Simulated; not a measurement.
Reactions of CH₈AlFSi₂ (`F[CH]([AlH2])[SiH2][SiH3]`).

Isolated molecules relaxed with PBE0-D4/def2-TZVP; ΔE leaves out vibrations. CBS: MP2 limit from def2 TZ/QZ plus the TZ coupled-cluster correction, frozen cores. This one scheme is used for every species. Functionals use def2-TZVPP. def2 core potentials past Kr. For Cd, Ge, Sn outer-core shells are correlated without core-valence functions, which leaves a few kJ/mol of doubt a bond. Scalar relativity is left out up to krypton. One conformer a species, not always the lowest.

```tsv
reaction	ωB97M-V (eV)	PBE-D4 (eV)	HF/CBS(def2) (eV)
`F[CH]([AlH2])[SiH2][SiH3]` + `C=CNC` → `C=CN(C)[SiH3]` + `F[CH]([AlH2])[SiH3]`	-0.56	-0.31	-0.66
`F[CH]([AlH2])[SiH2][SiH3]` + `C=C[SiH2]S` → `C=C[SiH2][S][AlH2]` + `FC[SiH2][SiH3]`	-1.39	-1.36	-1.50
`F[CH]([AlH2])[SiH2][SiH3]` + `C[SiH](O)F` → `C[SiH](F)[O][AlH2]` + `FC[SiH2][SiH3]`	-1.80	-1.64	-2.15
`F[CH]([AlH2])[SiH2][SiH3]` + `[OH][Cd][Cl]` → `[SiH3][O][Cd][Cl]` + `F[CH]([AlH2])[SiH3]`	-1.11	-0.75	-1.49
`F[CH]([AlH2])[SiH2][SiH3]` + `CC[BH][GeH3]` → `[SiH3][SiH2][BH][GeH3]` + `CC[CH](F)[AlH2]`	0.36	0.27	0.30
`F[CH]([AlH2])[SiH2][SiH3]` + `NCF` → `FCN[SiH2][SiH3]` + `F[CH2][AlH2]`	-0.43	-0.33	-0.62
`F[CH]([AlH2])[SiH2][SiH3]` + `O[Si](O)(F)Cl` → `O[Si](F)(Cl)O[SiH3]` + `F[CH]([AlH2])[SiH3]`	-1.06	-0.75	-1.41
`F[CH]([AlH2])[SiH2][SiH3]` + `[CH3][Al]([F])[SH]` → `[CH3][Al]([F])[S][SiH3]` + `F[CH]([AlH2])[SiH3]`	-0.63	-0.47	-0.72
`F[CH]([AlH2])[SiH2][SiH3]` + `CC(N)S` → `CC(S)N[SiH3]` + `F[CH]([AlH2])[SiH3]`	-0.57	-0.36	-0.71
`F[CH]([AlH2])[SiH2][SiH3]` + `[OH][SnH3]` → `[SiH3][SiH2][O][SnH3]` + `F[CH2][AlH2]`	-1.07	-0.90	-1.46
```

Task: Give the CCSD(T)/CBS values in the same order. (Estimate.)

Result: The calculation gave: -0.56, -1.43, -1.83, -1.06, 0.29, -0.43, -1.05, -0.61, -0.54, -1.11 eV.

Largest T1 diagnostic: 0.015, for `[OH][Cd][Cl]`.

Wall times of runs on species here (4 to 14 atoms): PBE-D4/def2-TZVPP single point (25 runs), 0.8 to 3.9 s each on 2 to 4 threads, plus one NVIDIA H100 GPU for one of the runs; CCSD(T)/def2-TZVPP single point (25 runs), 3.1 s to 9 min each on 2 to 4 threads, plus one NVIDIA H100 GPU for 2 of the runs. They ran on various AMD EPYC, Arm Neoverse and Intel Xeon processors (where recorded). Some hosts and some GPUs were shared with other jobs. The program was a development build.
